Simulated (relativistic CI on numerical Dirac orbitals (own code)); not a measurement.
## What each ingredient does to the levels of Rn XXI

Base calculation: Dirac-Coulomb-Breit CI, KLI orbitals optimised for each configuration, QED by a radiative potential, unscaled Slater integrals.

Configuration list (outside the closed core [Kr] 4d10): 4f14 5s2 5p4, 4f14 5s 5p5, 4f14 5s2 5p3 5d, 4f14 5p6, 4f14 5s 5p4 5d, 4f14 5s2 5p3 5f, 4f13 5s2 5p5, 4f14 5s 5p4 5f, 4f14 5s2 5p3 5g, 4f14 5s2 5p3 6s, 4f14 5p5 5d. Double excitations out of closed p, d and f shells are left out; levels of such configurations are missing from the list, as are those of other unlisted configurations, and high levels can miss mixing partners.

Variants: (1) P86 correlation estimate; (2) QED terms removed. Shifts of the energy above 4f14 5s2 5p4 3P_2, in cm⁻¹, for the lowest level and the first level of each name with at least 55 % of one term (blank where a level changes its place among those of its configuration and J or its character, or is not in the variant):

| Level | Base | Δ(1) | Δ(2) |
| --- | --- | --- | --- |
| 4f14 5s2 5p4 3P_2 | 0 | 0 | 0 |
| 4f14 5s2 5p4 1S_0 | 43893 | -7 | +1 |
| 4f14 5s2 5p4 3P_1 | 318051 | +4 | -178 |
| 4f14 5s2 5p4 1D_2 | 338565 | +7 | -177 |
| 4f14 5s2 5p4 3P_0 | 675283 | +11 | -327 |
| 4f14 5s2 5p3 5d 3P°_0 | 680220 | +1769 | +708 |
| 4f14 5s2 5p3 5d 3G°_4 | 1005125 | +1781 | +517 |
| 4f14 5s2 5p3 5d 3G°_5 | 1059183 | +1780 | +386 |
| 4f13 5s2 5p5 3F_4 | 1168816 | +3497 | -1217 |
| 4f13 5s2 5p5 3G_5 | 1178438 | +3497 | -1218 |
| 4f13 5s2 5p5 1D_2 | 1194977 | +3496 | -1217 |
| 4f13 5s2 5p5 3D_1 | 1246043 | +3496 | -1419 |
| 4f14 5s 5p4 5d 5F_5 | 1449975 | +2580 | +4034 |
| 4f14 5s 5p4 5d 3P_0 | 1465631 | +2429 | +4382 |

At this charge energies of transitions that change n are usually good to better than 1 %, and those within a shell (Δn = 0) to a few per cent.

Ionisation energy from the two ground configurations alone: base 530.748 eV; P86 correlation estimate 532.379 eV. The NIST ASD value (theoretical) is 550 eV. The gap of more than 2 % comes from missing correlation, or from a tabulated value that is itself an estimate.

LS names give the leading component of a level, which can be under half, so a name can repeat, a term be missing and a line seem to break the LS rules.

Run times: 3 timed runs behind this took 0.82 to 1.1 s of wall time each, on one thread of Arm Neoverse V1. The hosts were shared, so the times are rough.
